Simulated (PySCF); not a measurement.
**At⁺ (astatine, charge +1) across methods**

[Xe] 4f14 5d10 6s1 6p4 7s1, high-spin 5P determinant (an excited configuration). Calculation: PySCF 2.14, in aug-cc-pVTZ-PP with ECP60MDF (6s5p4d2f, 55 functions); a scalar-relativistic core potential.

| method | E (hartree) | mean ε 6p α (eV) | mean ε 6p β (eV) | mean ε 7s α (eV) | Σ⟨r²⟩ (bohr²) | ⟨S²⟩ |
| --- | --- | --- | --- | --- | --- | --- |
| PBE0 | -261.2914 | -20.283 | -17.564 | -7.865 | 73.96 | 6.004 |
| LC-wPBE | -261.3180 | -23.069 | -20.116 | -9.349 | 74.02 | 6.003 |
| PBE | -261.3052 | -18.877 | -16.736 | -7.388 | 73.66 | 6.003 |
| LDA | -260.9450 | -18.998 | -16.989 | -7.569 | 73.53 | 6.002 |
| UHF | -260.24086 | -23.730 | -18.783 | -8.892 | 76.07 | 6.010 |
| r2SCAN | -261.3964 | -19.545 | -16.890 | -7.379 | 74.42 | 6.007 |
| BP86 | -261.4405 | -18.976 | -16.958 | -7.551 | 73.54 | 6.003 |
| B3LYP | -261.3630 | -19.864 | -17.582 | -7.737 | 74.15 | 6.003 |

Estimate the same row for wB97X.

E (hartree) = -261.3008; mean ε 6p α (eV) = -22.434; mean ε 6p β (eV) = -19.944; mean ε 7s α (eV) = -9.024; Σ⟨r²⟩ (bohr²) = 74.49; ⟨S²⟩ = 6.002.

Energies and moments cover only the electrons outside the core potential. Spin-orbit coupling is strong in this species (close to jj coupling), so the high-spin LS determinant is a model state, not a physical level. The outer electron is Rydberg-like, and this basis confines it to a smaller radius and binds it less than a complete one would.
